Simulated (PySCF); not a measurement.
CH3Te, charge +1, closed-shell singlet (two electrons share a nearly degenerate pair of Te 5p orbitals, so the ground state is expected to be a triplet, which was not run here), geometry from GFN2-xTB (a state made from the parent by changing its charge) (all electrons, no relativity).

The PySCF input:
```python
from pyscf import gto, scf, dft

mol = gto.M(
    atom='''
C    -1.78585187   -0.11350895    0.03121048
Te    0.32967253    0.01682145   -0.00433466
H    -2.16148071   -0.84754375   -0.69940252
H    -2.16932593   -0.24143550    1.05604311
H    -2.09705358    0.89531761   -0.31850103
''',
    basis='3-21g',
    charge=1,
    verbose=4,
)

mf = dft.RKS(mol)
mf.xc = 'camb3lyp'
mf.kernel()
```

Q: What does this run give for the HOMO energy, total energy, Mulliken (on the basis functions themselves) charges in atom order, HOMO-LUMO gap?

A: 
```yaml
HOMO energy: -14.16 eV
total_energy: -6624.8850 Eh
Mulliken (on the basis functions themselves) charges in atom order: C1 -1.00, Te2 1.02, H3 0.33, H4 0.33, H5 0.32
HOMO-LUMO gap: 3.46 eV
```
